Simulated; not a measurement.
A made-up structure of C₂H₆BN, closed shell:

```json
{"atom": "C1", "x (Å)": "0.6041", "y (Å)": "-1.6662", "z (Å)": "0.6992"}
{"atom": "C2", "x (Å)": "-0.0875", "y (Å)": "0.7538", "z (Å)": "0.1928"}
{"atom": "B3", "x (Å)": "0.0837", "y (Å)": "-0.7368", "z (Å)": "-0.1982"}
{"atom": "N4", "x (Å)": "-0.5858", "y (Å)": "1.6568", "z (Å)": "-0.6522"}
{"atom": "H5", "x (Å)": "-0.8726", "y (Å)": "1.3894", "z (Å)": "-1.5938"}
{"atom": "H6", "x (Å)": "-0.7031", "y (Å)": "2.6396", "z (Å)": "-0.4055"}
{"atom": "H7", "x (Å)": "0.2010", "y (Å)": "1.1025", "z (Å)": "1.1861"}
{"atom": "H8", "x (Å)": "-0.2327", "y (Å)": "-1.1189", "z (Å)": "-1.2914"}
{"atom": "H9", "x (Å)": "0.7331", "y (Å)": "-2.6913", "z (Å)": "0.4625"}
{"atom": "H10", "x (Å)": "0.9083", "y (Å)": "-1.4161", "z (Å)": "1.6833"}
```

It is relaxed with PBE-D4/def2-SVP and then PBE0-D4/def2-TZVP. Atoms count as bonded within 1.22 times the sum of their covalent radii (H–H: 0.88 Å). The end point is not checked to be a true minimum.

**Question.** Does its bonding change? (A judgement: the text doesn't fix the answer.)

**Answer.** Computed: No: no bond forms or breaks.

Where it ends: The first stage lowers the energy by 0.29 eV in 6 steps. It ends as C₂H₆BN ([CH2][BH][CH][NH2]):
C1  (0.606, -1.635, 0.721)
C2  (-0.097, 0.672, 0.122)
B3  (0.050, -0.776, -0.311)
N4  (-0.572, 1.654, -0.617)
H5  (-0.874, 1.461, -1.560)
H6  (-0.652, 2.602, -0.289)
H7  (0.201, 0.985, 1.122)
H8  (-0.286, -1.098, -1.423)
H9  (0.791, -2.701, 0.614)
H10  (0.882, -1.252, 1.703)
(Å)

Labels in which every atom is bracketed show which atoms are joined, not bond orders.

For scale, one of the runs: PBE0-D4/def2-TZVP relaxation, 160 basis functions, launched by `dft run in.yaml --threads 2 --pin off --events-out ev --progress --plain --max-ram 4352MiB`. The run took about 30 s on 2 CPU threads of an Intel Xeon Platinum 8375C (shared host).
